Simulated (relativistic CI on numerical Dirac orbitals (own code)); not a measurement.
**Es³⁺: M4,5 absorption edge**

Computed with this model: Dirac-Coulomb-Breit CI, KLI orbitals optimised for each configuration, QED by a radiative potential, valence Slater integrals scaled by 0.8, multiplet model of core-to-valence dipole absorption; configurations [Rn] 5f10 → [Ar] 3d9 4s2 4p6 4d10 4f14 5s2 5p6 5d10 5f11 6s2 6p6; 300 K; Lorentzian 1.8 eV and Gaussian 0.5 eV FWHM. Energies are those of the free ion, without screening or charge transfer. The branching ratio is the share of the lower-energy edge in the whole absorption, uncertain by about 0.02 where the edges overlap. S is read from ⟨S²⟩ = S(S + 1).

free ion: ground-state S = 1.78, centroid 4380.48 eV, branching ratio 0.958. Peaks (eV, height): 4370.2 (100), 4617.2 (6).

The statistical ratio of this edge is 3/5 = 0.600. Values above it arise where the holes sit mainly in the j = l + 1/2 valence subshell or the ground state has high spin; values below it where core-valence Coulomb terms move weight to the upper edge, as in nearly empty shells. At deep edges of heavy elements the radial integrals of the two core levels differ, which raises the baseline.

Strongest unbroadened transitions for free ion:

```csv
Energy (eV),Relative strength
4368.18,29.2
4368.77,3.2
4369.03,86.4
4369.50,70.0
4369.55,7.2
4370.18,7.3
4370.48,100.0
4370.63,79.2
4371.10,16.3
4371.14,2.8
4371.62,24.8
4371.73,3.1
4372.86,0.8
4617.28,6.9
4617.31,8.9
4617.50,1.1
4618.62,0.7
4618.80,0.6
```
